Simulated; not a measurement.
Consider the substitution at a C–B bond: `CBCO` + `C[SiH2]O` → `C[SiH2]OCO` + `BC`.

Computed with an electronic-structure code on PBE0-D4/def2-TZVP structures; ΔE is electronic, products minus reactants. CBS: MP2 limit from def2 TZ/QZ plus the TZ coupled-cluster correction, frozen cores. This one scheme is used for every species. Functionals use def2-TZVPP. Each species was taken in one conformer, which may not be the lowest.

**Question.** Is it downhill or uphill in electronic energy at CCSD(T)/CBS, and by how much? (An estimate is asked.)

**Answer.** Computed: Uphill: ΔE = +0.52 eV.

**Question.** What do these levels give: PBE-D4, r2SCAN-D4, PBE0-D4, ωB97X-V, ωB97M-V, r2SCAN, MP2/def2-TZVPP, SCS-MP2/def2-TZVPP, CCSD/def2-TZVPP, SCS-MP2/def2-QZVPP, MP2/CBS(def2), CCSD/CBS(def2)? (Estimate.)

**Answer.** The calculation gave: PBE-D4 0.55, r2SCAN-D4 0.52, PBE0-D4 0.53, ωB97X-V 0.45, ωB97M-V 0.50, r2SCAN 0.52, MP2/def2-TZVPP 0.50, SCS-MP2/def2-TZVPP 0.44, CCSD/def2-TZVPP 0.46, SCS-MP2/def2-QZVPP 0.48, MP2/CBS(def2) 0.55, CCSD/CBS(def2) 0.52 eV.

Largest T1 diagnostic among the species: 0.011.

In def2-TZVPP, CCSD(T) changes the Hartree–Fock value by +0.12 eV (the triples alone add +0.00 eV) and MP2 changes it by +0.16 eV.

Wall times of runs on species here (7 to 13 atoms): PBE-D4/def2-TZVPP single point (4 runs), 1.5 to 4.2 s each on 2 to 4 threads; PBE0-D4/def2-TZVP vibrational analysis (3 runs), 38 s to 2.1 min each on 2 threads. The processor was Arm Neoverse V2 (where recorded). Some hosts were shared, so the times are rough. The program was a development build.
